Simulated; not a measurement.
Values are calculated unless marked as measured or tabulated.
Species: Hs2+. Configuration: [Rn] 5f14 6d5 7s1. Code: a radial shooting solver on a logarithmic mesh with Libxc functionals. Model: Dirac Kohn-Sham, exchange-only PBE, spin-unpolarised, spherical densities, point nucleus; open shells fill j = l - 1/2 first.

Radial electron density D(r) = 4 pi r^2 rho(r):

r (bohr)  D(r) (e/bohr)
0.001679          99.71
0.002312          128.6
0.003183          157.5
0.004384          180.4
0.006086          189.6
0.008381          181.3
0.01154           164.4
0.01589           161.3
0.02189           186.8
0.03014           215.7
0.04185           202.8
0.05763           178.8
0.07936           207.3
0.1093            207.5
0.1505            152.2
0.2089            166.8
0.2877            133.1
0.3962            69.77
0.5456            66.45
0.7514            46.22
1.043             24.21
1.437             11.79
1.978             4.806
2.724             1.601
3.752            0.3208
5.208           0.02317
7.172         0.0004130

D(r) has 5 maxima, at r = 0.00609, 0.0327, 0.0939, 0.225, 0.516 bohr, and minima at 0.0142, 0.0576, 0.163, 0.447 bohr, inside which lie 2.21, 10.64, 30.37, 63.65 electrons.

The run behind this took 0.2 s of wall time on one thread (processor not recorded).
